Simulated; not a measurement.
Input (RI-MP2/def2-QZVPPD): A basis named .json is the Basis Set Exchange file of that set.

Input:
```yaml
crystal:
  periodic: [false, false, false]
  atoms:
    - {symbol: Sb, position_ang: [-0.01602737, -0.01947852, 0.03811055]}
    - {symbol: H, position_ang: [-0.53320809, 1.26927154, -0.97307230]}
    - {symbol: H, position_ang: [1.35060378, -0.27586713, -0.97056559]}
basis:
  gaussian:
    orbitals: def2-QZVPPD.json
    fitting: {mean_field: def2-universal-jkfit, correlation: def2-QZVPPD-RIFIT.json}
total_charge: -1
magnetization: {spin_polarized: false}
correlation: {method: mp2, electrons: outside_noble_gas}
```

End of the output:

```
WARN dft: RAYON_NUM_THREADS=1 ignored (pool sized by the plan → 1); use --threads N
Functional definition: HF
integrals: 0.07 GiB planned
254 factors; integrals over basis functions are off by at most 3.0e0 eV
422 factors; integrals over basis functions are off by at most 8.4e-1 eV
mean field: 0.25 GiB planned
mean field evaluation 1: about -6541.4935 eV, gradient 1.2e1 eV
mean field evaluation 2: about -6542.0118 eV, gradient 6.5e0 eV
mean field evaluation 4: about -6542.1024 eV, gradient 4.7e-1 eV
mean field evaluation 8: about -6542.1039 eV, gradient 1.6e-6 eV
mean field -6542.10393214 eV, -240.4178851088 hartree, gradient 1.6e-6 eV, S^2 0.000000; 0 other end points of the search recorded, 0 dependent functions left out
9 core orbitals not correlated
reference -6542.10393214 eV, -240.4178851088 hartree; 4, 4 occupied and 141, 141 virtual orbitals, 422 factors
second order -4.18262706 eV of doubles, -0.00000000 eV of singles
Total energy: -6546.28655920 eV, -240.5715938183 hartree
```
